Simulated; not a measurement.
A set of 12 reactions (group exchange), with CCSD(T)/CBS values in kJ/mol:

| reaction | ΔE |
| --- | --- |
| `BBCBI` + `F[SiH3]` → `BB[SiH2]F` + `CBI` | 22.4 |
| `CB[CH2][SbH2]` + `BO` → `CBCBO` + `[SbH3]` | -4.8 |
| `B/C=C(\O)CN` + `N=CCF` → `N=C(CN)CF` + `B/C=C/O` | -29.2 |
| `C#CCC` + `[F][InH][F]` → `C#[C][In]([F])[F]` + `CC` | -34.5 |
| `C#CB[SiH2][SeH]` + `[ZnH2]` → `C#C[BH][ZnH]` + `[SiH3][SeH]` | 6.6 |
| `F[Si@@H](Cl)[Si@@H](F)Cl` + `CSCF` → `CS[SiH](F)Cl` + `FC[SiH](F)Cl` | -101.7 |
| `O[SiH](Br)[O][AlH2]` + `[SiH3]O[SiH3]` → `[AlH2][SiH2]O[SiH3]` + `O[SiH](O)Br` | 178.3 |
| `[NH]=[W](=[NH])([F])[Cl]` + `N=C(O)Cl` → `[NH]=[W](=[NH])([OH])[Cl]` + `N=C(F)Cl` | 57.4 |
| `BCCl` + `C[O][AlH2]` → `[AlH2][O]CCCl` + BH₃ | 25.8 |
| `[SiH3]C1=CS1` + `N/C=C\F` → `F/C=C/[SiH3]` + `NC1=CS1` | 10.4 |
| `[SiH3]C([SiH3])S` + `C1[SiH2]S1` → `[SiH3][SiH]1CS1` + `[SiH3]CS` | -4.9 |
| `C#CCC[SiH3]` + `BC(=C)CC` → `BC(=C)C[SiH3]` + `C#CCCC` | -8.1 |

Calculated with an electronic-structure code (gas phase, PBE0-D4/def2-TZVP geometries, no zero-point term in ΔE). CBS: MP2 limit from def2 TZ/QZ plus the TZ coupled-cluster correction, frozen cores. This one scheme is used for every species. Double bonds are as drawn, so ΔE can hold a change between cis and trans. Functionals use def2-TZVPP. B3LYP here is the variant with VWN-RPA as its local correlation; programs differ in this. Elements past krypton have def2 core potentials. For Br, I, In, Sb, Se, W outer-core shells are correlated without core-valence functions, which leaves a few kJ/mol of doubt a bond. Scalar relativity is left out up to krypton. Each species was taken in one conformer, which may not be the lowest. Close contacts that the SMILES don't draw, and that count in the energies: Se···B 2.28 Å in `C#CB[SiH2][SeH]`.

Give the mean, mean absolute and largest difference (level minus CCSD(T)/CBS, kJ/mol) for: PBE-D4, r2SCAN-D4, ωB97M-V, B2PLYP, PBE, r2SCAN, PBE0, B3LYP, MP2/def2-TZVPP, CCSD/def2-TZVPP, CCSD(T)/def2-TZVPP, MP2/def2-QZVPP, HF/CBS(def2), CCSD/CBS(def2). (Estimate.)

The calculation gave: 
```
             level  mean  mean absolute  largest
            PBE-D4  -0.7           12.0    -28.4
         r2SCAN-D4  -0.7            6.9    -13.8
           ωB97M-V  -0.8            4.2    -13.0
            B2PLYP  -0.8            3.8     -9.0
               PBE  -1.9           12.4    -29.0
            r2SCAN  -1.0            7.0    -14.6
              PBE0  -2.5            9.8    -20.8
             B3LYP  -2.1            7.4    -16.2
    MP2/def2-TZVPP   2.0            5.4     13.8
   CCSD/def2-TZVPP  -1.6            2.1     -8.7
CCSD(T)/def2-TZVPP  -0.8            1.5     -4.8
    MP2/def2-QZVPP   2.6            5.3     11.8
      HF/CBS(def2)  -4.7            9.6    -54.0
    CCSD/CBS(def2)  -0.8            1.7     -8.8
```

The largest T1 diagnostic in the set is 0.020, for `[NH]=[W](=[NH])([OH])[Cl]` (customary mark 0.02).

CCSD(T)/CBS is a level of theory with its own doubt, and the functionals carry their triple-zeta basis error, so these figures describe this set and don't rank the functionals.

Wall times of runs on species here (3 to 14 atoms): PBE-D4/def2-TZVPP single point (48 runs), 0.4 to 3.6 s each on 2 to 4 threads; r2SCAN-D4/def2-TZVPP single point (48 runs), 0.75 to 6.5 s each on 2 to 4 threads; wB97M-V/def2-TZVPP single point (48 runs), 1.5 to 18 s each on 2 to 4 threads; CCSD(T)/def2-QZVPP single point (6 runs), 4.6 s to 4.8 min each on 2 threads, plus one NVIDIA H100 GPU for one of the runs; PBE0-D4/def2-TZVP relaxation (48 runs), 1.9 to 88 s each on 2 to 4 threads; PBE0-D4/def2-TZVP vibrational analysis (38 runs), 3.5 s to 3.9 min each on 2 to 4 threads. They ran on various AMD EPYC, Arm Neoverse and Intel Xeon processors (where recorded). Some hosts and some GPUs were shared with other jobs. The program was a development build.
